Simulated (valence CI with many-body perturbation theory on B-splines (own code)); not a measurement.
# Ac48+: calculated level list

Computed by valence CI with perturbative core correlation (CI+MBPT): five valence electrons over a frozen Dirac-Fock core [Kr], a basis of 7 s, 7 p, 8 d, 6 f, 4 g, 1 h functions for each j, with the one-electron correlation potential Σ1 (screened to all orders), the two-electron term Σ2, the three-electron term Σ3, Breit, model QED; selected single and double excitations, second order for the rest (own B-spline code, finite nucleus).

No measured spectrum was set against this ion. As an estimate, large intervals hold to a few tenths of a per cent, small ones and those within an open d or f shell to about a per cent. The list stops below the first excitations out of the core. Only levels of the ground parity were solved; by the run's estimate the other parity begins above the list, which can be wrong where configurations are misplaced.

Levels 1 to 36 of 36, with energies above the lowest level, (4d3/2^4 4d5/2) J=5/2. "Leading %" is the weight of the configuration and term that name the level; weights of strongly mixed levels are sums over their largest components and can fall short. In the jj column 3d3/2^4 stands for four electrons in 3d with j = 3/2. Lifetimes count E1, E2, E3, M1 and M2 decay at the calculated energies, and are blank where another channel may lead or the interval is too uncertain; long ones can be off by a factor of two.

| No. | Configuration | Term | J | E (eV) | Leading % | Leading jj | Lifetime |
| --- | --- | --- | --- | --- | --- | --- | --- |
| 1 | 4d5 | 2D | 5/2 | 0.00 | 26 | 4d3/2^4 4d5/2 (98 %) |  |
| 2 | 4d5 | 6S | 5/2 | 41.24 | 32 | 4d3/2^3 4d5/2^2 (97 %) | 872 ns |
| 3 | 4d5 | 4G | 7/2 | 47.07 | 30 | 4d3/2^3 4d5/2^2 (99 %) | 1.88 μs |
| 4 | 4d5 | 4D | 3/2 | 47.90 | 38 | 4d3/2^3 4d5/2^2 (99 %) | 882 ns |
| 5 | 4d5 | 2H | 11/2 | 48.31 | 46 | 4d3/2^3 4d5/2^2 (99 %) |  |
| 6 | 4d5 | 2G | 9/2 | 50.72 | 35 | 4d3/2^3 4d5/2^2 (98 %) | 1.45 ms |
| 7 | 4d5 | 2D | 5/2 | 52.54 | 37 | 4d3/2^3 4d5/2^2 (97 %) | 48.6 μs |
| 8 | 4d5 | 4P | 1/2 | 54.49 | 36 | 4d3/2^3 4d5/2^2 (96 %) | 240 μs |
| 9 | 4d5 | 2F | 7/2 | 54.59 | 40 | 4d3/2^3 4d5/2^2 (99 %) | 40.6 μs |
| 10 | 4d5 | 2D | 3/2 | 63.57 | 64 | 4d3/2^3 4d5/2^2 (96 %) | 11.3 μs |
| 11 | 4d5 | 6S | 5/2 | 87.69 | 38 | 4d3/2^2 4d5/2^3 (96 %) | 442 ns |
| 12 | 4d5 | 4D | 7/2 | 92.26 | 52 | 4d3/2^2 4d5/2^3 (99 %) | 772 ns |
| 13 | 4d5 | 4G | 11/2 | 93.00 | 51 | 4d3/2^2 4d5/2^3 (99 %) | 1.15 μs |
| 14 | 4d5 | 4G | 9/2 | 93.74 | 64 | 4d3/2^2 4d5/2^3 (98 %) | 1.15 μs |
| 15 | 4d5 | 4D | 1/2 | 95.67 | 79 | 4d3/2^2 4d5/2^3 (99 %) | 616 ns |
| 16 | 4d5 | 2I | 13/2 | 96.02 | 100 | 4d3/2^2 4d5/2^3 (100 %) |  |
| 17 | 4d5 | 4P | 3/2 | 96.73 | 54 | 4d3/2^2 4d5/2^3 (98 %) | 464 ns |
| 18 | 4d5 | 2F | 5/2 | 97.13 | 42 | 4d3/2^2 4d5/2^3 (98 %) | 822 ns |
| 19 | 4d5 | 2H | 9/2 | 100.23 | 52 | 4d3/2^2 4d5/2^3 (100 %) | 723 ns |
| 20 | 4d5 | 2G | 7/2 | 101.24 | 61 | 4d3/2^2 4d5/2^3 (99 %) | 2.31 μs |
| 21 | 4d5 | 4F | 5/2 | 101.95 | 65 | 4d3/2^2 4d5/2^3 (99 %) | 672 ns |
| 22 | 4d5 | 2D | 3/2 | 102.05 | 82 | 4d3/2^2 4d5/2^3 (96 %) | 1.74 μs |
| 23 | 4d5 | 4P | 1/2 | 105.15 | 48 | 4d3/2^2 4d5/2^3 (93 %) | 939 ns |
| 24 | 4d5 | 2G | 7/2 | 105.61 | 48 | 4d3/2^2 4d5/2^3 (98 %) | 1.35 μs |
| 25 | 4d5 | 2G | 9/2 | 109.83 | 80 | 4d3/2^2 4d5/2^3 (99 %) | 2.47 μs |
| 26 | 4d5 | 2P | 3/2 | 116.67 | 74 | 4d3/2^2 4d5/2^3 (98 %) | 2.37 μs |
| 27 | 4d5 | 2D | 5/2 | 119.04 | 81 | 4d3/2^2 4d5/2^3 (97 %) | 1.46 μs |
| 28 | 4d5 | 4P | 5/2 | 139.73 | 34 | 4d3/2 4d5/2^4 (98 %) | 298 ns |
| 29 | 4d5 | 2F | 7/2 | 144.52 | 28 | 4d3/2 4d5/2^4 (99 %) | 432 ns |
| 30 | 4d5 | 4D | 3/2 | 145.77 | 32 | 4d3/2 4d5/2^4 (99 %) | 349 ns |
| 31 | 4d5 | 2H | 11/2 | 145.84 | 54 | 4d3/2 4d5/2^4 (99 %) | 557 ns |
| 32 | 4d5 | 2G | 9/2 | 148.82 | 50 | 4d3/2 4d5/2^4 (98 %) | 608 ns |
| 33 | 4d5 | 2D | 5/2 | 150.98 | 57 | 4d3/2 4d5/2^4 (97 %) | 554 ns |
| 34 | 4d5 | 2G | 7/2 | 152.62 | 49 | 4d3/2 4d5/2^4 (98 %) | 602 ns |
| 35 | 4d5 | 2P | 1/2 | 155.47 | 42 | 4d3/2 4d5/2^4 (96 %) | 594 ns |
| 36 | 4d5 | 2D | 3/2 | 163.87 | 73 | 4d3/2 4d5/2^4 (97 %) | 479 ns |

The ionisation energy to 4d4 3P_0 of the next ion comes out as 2641.4 eV (NIST: 2639 ± 4 eV (theoretical)). All 36 levels together are meant to be complete up to 173.79 eV.

Timing: the calculation behind this took 3.9 min of wall time on one thread of Intel Xeon Platinum 8488C (Sapphire Rapids). The host was shared with other jobs, which can slow a run.
